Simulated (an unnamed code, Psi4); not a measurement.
Psi4 was given this input:
```
memory 2 GB

molecule mol {
-1 1
O     1.686044   -0.182333    0.208831
Si    0.188454   -0.020380    0.023342
F    -0.417338    1.456037   -0.311941
F    -0.812544   -0.408734    1.250692
F    -0.561975   -0.853527   -1.160688
}

set {
  basis sto-3g
  reference rks
  scf_type pk
  puream true
  d_convergence 1e-8
  dft_radial_points 99
  dft_spherical_points 590
}

energy('cam-b3lyp')
print_variables()
```

Task: Write the same job for the unnamed code.

Result: This is not unique; one that fits is 
Unnamed-code input:
```yaml
crystal:
  periodic: [false, false, false]
  atoms:
    - {symbol: O, position_ang: [1.68604415, -0.18233265, 0.20883103]}
    - {symbol: Si, position_ang: [0.18845408, -0.02037985, 0.02334165]}
    - {symbol: F, position_ang: [-0.41733793, 1.45603699, -0.31194062]}
    - {symbol: F, position_ang: [-0.81254396, -0.40873416, 1.25069193]}
    - {symbol: F, position_ang: [-0.56197481, -0.85352738, -1.16068814]}
basis:
  gaussian:
    orbitals: STO-3G
hamiltonian:
  xc: cam_b3lyp
total_charge: -1
accuracy: high
```

Both were run: Psi4 gave -655.216411 Eh and the unnamed code -655.216411 Eh, 0.000 mEh apart.
